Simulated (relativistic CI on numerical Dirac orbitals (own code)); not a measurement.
## Electric-dipole lines of Rf LXIV

Computed by Dirac-Coulomb-Breit CI, KLI orbitals optimised for each configuration, model QED (radiative potential, 1s self-energy scaled to tabulated hydrogen-like ionisation energies), unscaled Slater integrals (own radial code, finite nucleus).

CI space (outside the closed core [Ar] 3d10): 4s²4p⁶4d⁵, 4s²4p⁶4d⁴4f, 4s²4p⁵4d⁶, 4s4p⁶4d⁵4f, 4p⁶4d⁷, 4p⁵4d⁸, 4s²4p⁶4d³5s², 4s²4p⁶4d²4f5s², 4s4p⁶4d³4f5s². Double excitations out of closed p, d and f shells are left out; levels of such configurations are missing from the list, as are those of other unlisted configurations, and high levels can miss mixing partners.

```csv
λ vac (Å),Lower,Upper,A (s⁻¹),E lower (10³ cm⁻¹),E upper (10³ cm⁻¹)
25.112,4s²4p⁶4d⁵ ²D5/2 [1],4s²4p⁶4d⁴4f ²F°5/2 [92],6.28e+11,0.0,3982.2
25.225,4s²4p⁶4d⁵ ²D5/2 [1],4s²4p⁶4d⁴4f ²D°5/2 [90],1.14e+13,0.0,3964.3
25.312,4s²4p⁶4d⁵ ²D5/2 [1],4s²4p⁶4d⁴4f ²P°3/2 [89],9.53e+12,0.0,3950.7
25.579,4s²4p⁶4d⁵ ²D5/2 [1],4s²4p⁶4d⁴4f ²F°7/2 [85],6.69e+12,0.0,3909.5
25.610,4s²4p⁶4d⁵ ²D5/2 [1],4s²4p⁶4d⁴4f ⁴P°3/2 [84],4.96e+11,0.0,3904.8
25.657,4s²4p⁶4d⁵ ²D5/2 [1],4s²4p⁶4d⁴4f ²F°7/2 [82],2.01e+12,0.0,3897.5
26.205,4s²4p⁶4d⁵ ²D5/2 [1],4s²4p⁶4d⁴4f ⁴D°7/2 [73],2.86e+11,0.0,3816.1
27.010,4s²4p⁶4d⁵ ⁶S5/2 [2],4s²4p⁶4d⁴4f ²P°3/2 [167],4.46e+11,794.2,4496.5
27.031,4s²4p⁶4d⁵ ⁶S5/2 [2],4s²4p⁶4d⁴4f ²D°5/2 [166],4.15e+11,794.2,4493.6
27.343,4s²4p⁶4d⁵ ⁶S5/2 [2],4s²4p⁶4d⁴4f ⁴D°7/2 [162],1.52e+12,794.2,4451.4
27.347,4s²4p⁶4d⁵ ²H11/2 [4],4s²4p⁶4d⁴4f ⁴I°9/2 [168],2.57e+11,865.2,4521.9
27.541,4s²4p⁶4d⁵ ⁴D3/2 [5],4s²4p⁶4d⁴4f ²P°3/2 [167],1.09e+12,865.6,4496.5
27.591,4s²4p⁶4d⁵ ⁴G7/2 [3],4s²4p⁶4d⁴4f ²G°9/2 [165],3.45e+11,855.0,4479.3
27.669,4s²4p⁶4d⁵ ²H11/2 [4],4s²4p⁶4d⁴4f ²G°9/2 [165],1.27e+12,865.2,4479.3
27.805,4s²4p⁶4d⁵ ⁴G7/2 [3],4s²4p⁶4d⁴4f ⁴D°7/2 [162],6.73e+11,855.0,4451.4
27.901,4s²4p⁶4d⁵ ²G9/2 [6],4s²4p⁶4d⁴4f ²G°9/2 [165],6.64e+11,895.2,4479.3
28.129,4s²4p⁶4d⁵ ²F7/2 [8],4s²4p⁶4d⁴4f ²D°5/2 [166],8.40e+11,938.5,4493.6
29.931,4s²4p⁶4d⁵ ²G9/2 [6],4s²4p⁵4d⁶ ⁴F°7/2 [128],6.85e+11,895.2,4236.2
29.989,4s²4p⁶4d⁵ ²H11/2 [4],4s²4p⁵4d⁶ ²G°9/2 [124],8.85e+11,865.2,4199.8
29.994,4s²4p⁶4d⁵ ⁴G7/2 [3],4s²4p⁵4d⁶ ²D°5/2 [122],3.68e+11,855.0,4189.0
30.129,4s²4p⁶4d⁵ ²F7/2 [8],4s²4p⁵4d⁶ ²F°5/2 [131],7.05e+11,938.5,4257.5
30.152,4s²4p⁶4d⁵ ²D5/2 [7],4s²4p⁵4d⁶ ²D°3/2 [127],6.01e+11,917.9,4234.4
30.247,4s²4p⁶4d⁵ ²H11/2 [4],4s²4p⁵4d⁶ ²H°11/2 [118],2.17e+11,865.2,4171.3
30.339,4s²4p⁶4d⁵ ²D5/2 [1],4s²4p⁵4d⁶ ²P°3/2 [46],5.84e+11,0.0,3296.1
30.362,4s²4p⁶4d⁵ ²F7/2 [8],4s²4p⁵4d⁶ ²G°7/2 [126],6.01e+11,938.5,4232.1
30.381,4s²4p⁶4d⁵ ²D5/2 [7],4s²4p⁵4d⁶ ²D°5/2 [125],3.83e+11,917.9,4209.4
30.416,4s²4p⁶4d⁵ ²H11/2 [4],4s²4p⁵4d⁶ ²H°11/2 [115],5.77e+11,865.2,4153.0
30.443,4s²4p⁶4d⁵ ²G9/2 [6],4s²4p⁵4d⁶ ²G°9/2 [119],6.79e+11,895.2,4180.1
30.537,4s²4p⁶4d⁵ ²D5/2 [1],4s²4p⁵4d⁶ ²D°5/2 [45],5.96e+11,0.0,3274.7
30.541,4s²4p⁶4d⁵ ⁴G7/2 [3],4s²4p⁵4d⁶ ⁴G°7/2 [111],7.05e+11,855.0,4129.3
30.549,4s²4p⁶4d⁵ ²D5/2 [1],4s²4p⁵4d⁶ ⁴D°7/2 [44],2.75e+11,0.0,3273.5
30.578,4s²4p⁶4d⁵ ⁶S5/2 [2],4s²4p⁵4d⁶ ²F°5/2 [104],7.16e+11,794.2,4064.5
30.853,4s²4p⁶4d⁵ ⁴D3/2 [5],4s²4p⁵4d⁶ ⁴D°5/2 [108],3.09e+11,865.6,4106.8
30.955,4s²4p⁶4d⁵ ²D5/2 [7],4s²4p⁵4d⁶ ²F°7/2 [114],3.33e+11,917.9,4148.4
31.037,4s²4p⁶4d⁵ ⁶S5/2 [2],4s²4p⁵4d⁶ ²G°7/2 [96],7.47e+11,794.2,4016.2
31.300,4s²4p⁶4d⁵ ²H11/2 [4],4s²4p⁵4d⁶ ²I°13/2 [102],4.28e+11,865.2,4060.2
31.439,4s²4p⁶4d⁵ ⁴G7/2 [3],4s²4p⁵4d⁶ ²G°9/2 [101],7.52e+11,855.0,4035.7
31.441,4s²4p⁶4d⁵ ²G9/2 [6],4s²4p⁵4d⁶ ⁴G°11/2 [107],6.46e+11,895.2,4075.8
31.470,4s²4p⁶4d⁵ ²D5/2 [1],4s²4p⁵4d⁶ ⁴D°7/2 [42],3.01e+11,0.0,3177.6
32.017,4s²4p⁶4d⁵ ²F7/2 [8],4s²4p⁵4d⁶ ⁴F°9/2 [103],2.10e+11,938.5,4061.9
33.092,4s²4p⁶4d⁵ ⁶S5/2 [2],4s²4p⁶4d⁴4f ⁴D°7/2 [73],3.00e+11,794.2,3816.1
33.262,4s²4p⁶4d⁵ ⁴G7/2 [3],4s²4p⁶4d⁴4f ²G°9/2 [79],1.88e+11,855.0,3861.4
33.287,4s²4p⁶4d⁵ ²G9/2 [6],4s²4p⁶4d⁴4f ²H°11/2 [83],2.43e+11,895.2,3899.4
33.398,4s²4p⁶4d⁵ ²H11/2 [4],4s²4p⁶4d⁴4f ²I°13/2 [78],2.90e+11,865.2,3859.4
33.883,4s²4p⁶4d⁵ ²D5/2 [1],4s²4p⁶4d⁴4f ²F°7/2 [38],1.50e+11,0.0,2951.4
```

Terms are leading LS components. Brackets give the number of a level in order of energy, since labels repeat. The list gives strong lines, with weight on those to low levels, without lines whose two gauges differ by over a factor of 2.5, among the lowest 200 of 1946 levels, so that lines to higher ones, which can be the strongest, are missing. Levels whose partners in the same complex of configurations lie outside the list can be far off, and so can their lines. Rates are taken at the computed energies, electric ones in the length gauge.

At this charge energies of transitions that change n are usually good to better than 1 %, and those within a shell (Δn = 0) to a few per cent.

LS names give the leading component of a level, which can be under half, so a name can repeat, a term be missing and a line seem to break the LS rules.

The calculation behind this took 1 s on one thread of Arm Neoverse V2. The host was shared with other jobs, which can slow a run.
